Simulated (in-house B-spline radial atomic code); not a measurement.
Whole-atom quantities along the 19-electron series, configuration [Ar] 3d1. Breit and QED terms are first order and not part of the total energy; the density at the nucleus is averaged over the nuclear charge. Computed with a B-spline radial code for spherical atoms: Dirac-Hartree-Fock, average of the configuration, finite nuclei.

```json
{"ion": "Pa72+", "Z": "91", "E/Z² (Eh)": "-2.5543", "Σ<r²> (bohr²)": "0.23622", "n(0)/Z³ (bohr⁻³)": "6.6515", "Lamb diamagnetic shielding (ppm)": "9719.27", "repulsion over attraction": "0.037483", "Breit energy (eV)": "815.1", "self-energy (eV)": "871.24", "vacuum polarisation (eV)": "-203.29", "Dirac less non-relativistic energy (Eh)": "-2167.85"}
{"ion": "U73+", "Z": "92", "E/Z² (Eh)": "-2.5643", "Σ<r²> (bohr²)": "0.22957", "n(0)/Z³ (bohr⁻³)": "6.8801", "Lamb diamagnetic shielding (ppm)": "9897.74", "repulsion over attraction": "0.036966", "Breit energy (eV)": "846.61", "self-energy (eV)": "912.94", "vacuum polarisation (eV)": "-216.18", "Dirac less non-relativistic energy (Eh)": "-2281.72"}
{"ion": "Np74+", "Z": "93", "E/Z² (Eh)": "-2.5745", "Σ<r²> (bohr²)": "0.22315", "n(0)/Z³ (bohr⁻³)": "7.3117", "Lamb diamagnetic shielding (ppm)": "10081.9", "repulsion over attraction": "0.036451", "Breit energy (eV)": "879.24", "self-energy (eV)": "956.6", "vacuum polarisation (eV)": "-230.46", "Dirac less non-relativistic energy (Eh)": "-2401.97"}
{"ion": "Pu75+", "Z": "94", "E/Z² (Eh)": "-2.5848", "Σ<r²> (bohr²)": "0.21697", "n(0)/Z³ (bohr⁻³)": "7.5715", "Lamb diamagnetic shielding (ppm)": "10268.1", "repulsion over attraction": "0.035949", "Breit energy (eV)": "912.75", "self-energy (eV)": "1002.24", "vacuum polarisation (eV)": "-245.06", "Dirac less non-relativistic energy (Eh)": "-2526.35"}
{"ion": "Am76+", "Z": "95", "E/Z² (Eh)": "-2.5953", "Σ<r²> (bohr²)": "0.21099", "n(0)/Z³ (bohr⁻³)": "7.9566", "Lamb diamagnetic shielding (ppm)": "10459.7", "repulsion over attraction": "0.035451", "Breit energy (eV)": "947.39", "self-energy (eV)": "1049.98", "vacuum polarisation (eV)": "-260.96", "Dirac less non-relativistic energy (Eh)": "-2657.07"}
{"ion": "Cm77+", "Z": "96", "E/Z² (Eh)": "-2.6061", "Σ<r²> (bohr²)": "0.20521", "n(0)/Z³ (bohr⁻³)": "8.4557", "Lamb diamagnetic shielding (ppm)": "10656.7", "repulsion over attraction": "0.034955", "Breit energy (eV)": "983.2", "self-energy (eV)": "1099.92", "vacuum polarisation (eV)": "-278.21", "Dirac less non-relativistic energy (Eh)": "-2794.32"}
{"ion": "Bk78+", "Z": "97", "E/Z² (Eh)": "-2.617", "Σ<r²> (bohr²)": "0.19963", "n(0)/Z³ (bohr⁻³)": "8.9085", "Lamb diamagnetic shielding (ppm)": "10857.7", "repulsion over attraction": "0.034469", "Breit energy (eV)": "1020.09", "self-energy (eV)": "1152.08", "vacuum polarisation (eV)": "-296.35", "Dirac less non-relativistic energy (Eh)": "-2937.22"}
```

Problem. With what power of Z does the column «Dirac less non-relativistic energy (Eh)» change over this range?

Solution. A fit of the logarithm of its size against log Z from Z = 91 to 97 has slope 4.76. An unscreened hydrogenic electron would give 4 at low Z; screening and relativity both raise the apparent power.

Time and hardware: 14 timed runs behind this took 0.05 to 0.57 s of wall time each (median 0.21 s), on one thread (processor not recorded).
